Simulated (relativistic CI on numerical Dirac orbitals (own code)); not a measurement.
# Db63+: q coefficients and field-shift factors

Calculated at this level of theory: Dirac-Coulomb-Breit CI, orbitals from a KLI potential per configuration, derivatives by finite differences, unscaled Slater integrals, QED left out (own radial code, finite nucleus).

CI space (outside the closed core [Ar] 3d10): 4s2 4p6 4d6, 4s2 4p6 4d5 4f, 4s2 4p4 4d8, 4s 4p6 4d7, 4p6 4d8, 4s2 4p6 4d5 5s, 4s2 4p6 4d4 5s2, 4s 4p6 4d6 5s. Levels of other configurations are missing.

With x = (α/α₀)² − 1 an excitation energy changes as ω = ω₀ + qx; K = 2q/ω₀ is the relative enhancement. Terms are leading LS components, so labels can repeat. The field-shift factor is F = δν/δ⟨r²⟩ for the transition from the lowest level.

Lowest level 4s2 4p6 4d6 3F_4.

| Level | ω₀ (cm⁻¹) | q (cm⁻¹) | F (GHz/fm²) |
| --- | --- | --- | --- |
| 4s2 4p6 4d6 3P_2 | 40051 | 5429 | -4.64 |
| 4s2 4p6 4d6 3P_0 | 143856 | 17110 | 5.16 |
| 4s2 4p6 4d6 5D_3 | 862151 | 947200 | 162 |
| 4s2 4p6 4d6 5D_4 | 865927 | 940300 | 163 |
| 4s2 4p6 4d6 5D_1 | 886318 | 949100 | 162 |
| 4s2 4p6 4d6 3G_5 | 912692 | 937100 | 165 |
| 4s2 4p6 4d6 3H_6 | 916529 | 933800 | 167 |
| 4s2 4p6 4d6 3F_2 | 944968 | 944600 | 158 |
| 4s2 4p6 4d6 3D_3 | 956098 | 943700 | 164 |
| 4s2 4p6 4d6 3P_0 | 996147 | 942700 | 163 |
| 4s2 4p6 4d6 3P_1 | 1029547 | 951700 | 164 |
| 4s2 4p6 4d6 1G_4 | 1033047 | 946000 | 168 |
| 4s2 4p6 4d6 3F_3 | 1038043 | 944800 | 166 |

At this charge energies of transitions that change n are usually good to better than 1 %, and those within a shell (Δn = 0) to a few per cent.

(1) Which transition from the lowest level has the largest |K|?

Answers

(1) 4s2 4p6 4d6 5D_3 at 862151 cm⁻¹, K = 2.2.
